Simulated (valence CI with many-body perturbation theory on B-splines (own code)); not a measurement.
## Isoelectronic trend, 24 electrons, Rh21+ to Bk73+

Level of theory: valence CI with perturbative core correlation (CI+MBPT): six valence electrons over a frozen Dirac-Fock core [Ar], a basis of 7 s, 7 p, 8 d, 6 f, 4 g, 1 h functions for each j, with the one-electron correlation potential Σ1, the two-electron term Σ2, the three-electron term Σ3, Breit, model QED; selected CI, second order for the rest, scaled by the run's own slope (own B-spline code, finite nucleus). Basis and details of the method differ along the sequence, and some ions are missing.

Excitation energies in eV above the lowest level of each ion. Labels name the leading LS component, so a column can jump where levels mix; a blank means that no level of the computed list carries the label, and where several do, the lowest of them is shown. The ionisation energies from NIST are mostly theoretical or semi-empirical. By estimate, terms of the open shell hold to 2 to 4 % up to charges of about 25 and to about 1 % beyond; near the neutral end and where shells cross, configurations can be misplaced by 0.1 to 0.6 eV.

```tsv
Ion	Lowest level	IE (eV)	IE, NIST (eV)	3d6 5D_4	3d6 5D_3	3d6 3P_2	3d6 3G_5	3d6 3F_3	3d6 1S_0	3d6 3D_1
Rh21+	3d6 5D_4	983.66	984 ± 4	0	3.112	10.78	16.09	12.61	15.25	16.44
Pd22+	3d6 5D_4	1065.1	1065 ± 4	0	3.593	11.66	17.38	13.41	16.28	17.59
Ag23+	3d6 5D_4	1149.6	1149 ± 4	0	4.135	12.65	18.78	14.26	17.41	18.81
Cd24+	3d6 5D_4	1237.2	1237 ± 4	0	4.745		20.31	15.18	18.64	20.08
In25+	3d6 5D_4	1327.9	1328 ± 4	0	5.427		13.53	16.16	20.00	21.43
Sn26+	3d6 5D_4	1421.6	1421 ± 4	0	6.191		14.38	17.23	21.50	22.86
Sb27+	3d6 5D_4	1518.3	1518 ± 4	0	7.040		15.31	18.38	23.16	24.37
Te28+	3d6 5D_4	1618.1	1618 ± 4	0	7.982	4.377	16.32	19.61	24.99	25.99
I29+	3d6 5D_4	1720.9	1720 ± 4	0	9.021	4.511	17.43	20.94	27.00	27.70
Xe30+	3d6 5D_4	1826.8	1826 ± 4	0	10.16	4.641	18.63	22.38	29.21	29.51
Cs31+	3d6 5D_4	1935.6	1936 ± 4	0	11.41	4.771	19.94	23.91		31.43
Bk73+	3d6 3F_4	9239.8	9240 ± 90	243.3	243.7	12.48	253.2	290.4
```

Task: Does the computed ground configuration or its J change in this range?

Result: No, it stays 3d6 with J = 4; its leading component is 86 % 5D at the start and 43 % 3F at the end, where the leading jj configuration holds 100 %.

Shares of the ionisation energy in eV, for some of the ions:

| Ion | Σ1 | Σ2 | Σ3 | Breit | QED |
| --- | --- | --- | --- | --- | --- |
| Rh21+ | 2.21 | 10.8 | 0.319 | -0.286 | 0.0398 |
| Ag23+ | 2.23 | 11.1 | 0.341 | -0.360 | 0.0458 |
| In25+ | 2.25 | 11.4 | 0.357 | -0.436 | 0.0516 |
| Sb27+ | 2.26 | 11.6 | 0.367 | -0.510 | 0.0564 |
| I29+ | 2.26 | 11.8 | 0.366 | -0.578 | 0.0597 |
| Cs31+ | 2.26 | 12.0 | 0.358 | -0.641 | 0.0615 |

Time and hardware: 12 timed runs behind this needed 4.4 to 12 min of wall time each (median 10 min), on one thread of Arm Neoverse N1 or Intel Xeon at 2.3 GHz. The hosts were shared, so the times are rough.
